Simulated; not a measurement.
Reactions of CH6BFGe, SMILES `C[BH][GeH2][F]`.

Computed with an electronic-structure code on PBE0-D4/def2-TZVP structures; ΔE is electronic, products minus reactants. CBS: MP2 limit from def2 TZ/QZ plus the TZ coupled-cluster correction, frozen cores. This one scheme is used for every species. DFT in def2-TZVPP. B3LYP here is the variant with VWN-RPA as its local correlation; programs differ in this. def2 core potentials past Kr. For Ge, Te outer-core shells are correlated without core-valence functions, which leaves a few kJ/mol of doubt a bond. Scalar relativity is left out up to krypton. Each species was taken in one conformer, which may not be the lowest. Close contacts that the SMILES don't draw, and that count in the energies: S···B 2.24 Å in `CBC(C)=S`.

| reaction | CCSD(T)/CBS(def2) (kJ/mol) |
| --- | --- |
| `C[BH][GeH2][F]` + `COCCCl` → `CBCOC` + `[F][GeH2][CH2]Cl` | ? |
| `C[BH][GeH2][F]` + `CCS` → `CBSCC` + `[F][GeH3]` | ? |
| `C[BH][GeH2][F]` + `BC1=CC1` → `[F][GeH2][C]1=CC1` + `BBC` | 49 |
| `C[BH][GeH2][F]` + `C[SiH2]C(C)=S` → `CBC(C)=S` + `C[SiH2][GeH2][F]` | -49 |
| `C[BH][GeH2][F]` + `BO` → `B[O][GeH2][F]` + `BC` | -41 |
| `C[BH][GeH2][F]` + `[CH3][Zn][Te]C` → `[CH3][Zn][Te][GeH2][F]` + `CBC` | -149 |
| `C[BH][GeH2][F]` + `S[SiH2]CCl` → `CB[SiH2]S` + `[F][GeH2][CH2]Cl` | 23 |
| `C[BH][GeH2][F]` + ethanol → `CBOCC` + `[F][GeH3]` | -159 |
| `C[BH][GeH2][F]` + `S=C[SiH2]S` → `CBC=S` + `[F][GeH2][SiH2]S` | ? |
| `C[BH][GeH2][F]` + `FCS` → `CBSCF` + `[F][GeH3]` | -104 |

Q: Fill in the missing values. (Best estimate.)

A: The calculation gave: `C[BH][GeH2][F]` + `COCCCl` → `CBCOC` + `[F][GeH2][CH2]Cl`: -24.3 kJ/mol; `C[BH][GeH2][F]` + `CCS` → `CBSCC` + `[F][GeH3]`: -107.3 kJ/mol; `C[BH][GeH2][F]` + `S=C[SiH2]S` → `CBC=S` + `[F][GeH2][SiH2]S`: -34.8 kJ/mol.

Largest T1 diagnostic: 0.019, for `CBC=S`.

Wall-clock times of runs on species here (5 to 14 atoms): PBE0-D4/def2-TZVPP single point (28 runs), 0.65 to 4.8 s each on 2 to 4 threads, plus one NVIDIA H100 GPU for one of the runs; CCSD(T)/def2-TZVPP single point (26 runs), 2.5 s to 6.3 min each on 2 to 4 threads. They ran on various AMD EPYC, Arm Neoverse and Intel Xeon processors (where recorded). Some hosts and some GPUs were shared, and the program was a development build.
